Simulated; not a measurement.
Correlation energies from several functionals, in hartree. Species: Hg2+ [Xe] 4f14 5d10; Mn [Ar] 3d5 4s2; Be [He] 2s2; Sr [Kr] 5s2; Zn2+ [Ar] 3d10. Method: non-relativistic Kohn-Sham, PBE, spin-polarised, spherical densities, point nucleus; computed with a radial shooting solver on a logarithmic mesh with Libxc functionals. Every spin shell is full or empty, so the densities are truly spherical. Functionals are evaluated on that one density, not self-consistently.

| functional | Hg2+ | Mn | Be | Sr | Zn2+ |
|---|---|---|---|---|---|
| PW92 | -8.2430 | -2.0527 | -0.22437 | -3.4411 | -2.5728 |
| VWN5 | -8.2768 | -2.0627 | -0.22511 | -3.4562 | -2.5852 |
| PZ | -8.2494 | -2.0420 | -0.22410 | -3.4395 | -2.5683 |
| Wigner | -4.2436 | -1.2141 | -0.18369 | -1.9973 | -1.5012 |
| Chachiyo | -8.1536 | -2.0124 | -0.21918 | -3.3924 | -2.5341 |
| PBE | -4.8577 | -1.0422 | -0.085423 | -1.8487 | -1.3592 |
| PBEsol | -5.4313 | -1.2050 | -0.10441 | -2.1136 | -1.5542 |
| P86 | -5.4485 | -1.1917 | -0.093238 | -2.1122 | -1.5376 |
| AM05 | -7.7715 | -1.8799 | -0.19651 | -3.1806 | -2.3719 |
| TPSS | -4.8553 | -1.0469 | -0.086894 | -1.8531 | -1.3623 |
| revTPSS | -4.8938 | -1.0688 | -0.092460 | -1.8827 | -1.3821 |
| SCAN | -4.8763 | -1.0584 | -0.083414 | -1.8560 | -1.3645 |
| r2SCAN | -4.8896 | -1.0664 | -0.083600 | -1.8716 | -1.3716 |
| B95 | -6.0274 | -1.2340 | -0.092817 | -2.2314 | -1.6308 |

Run times: 5 timed runs behind this took 0.15 to 0.42 s of wall time each (median 0.26 s), on one thread (processor not recorded).
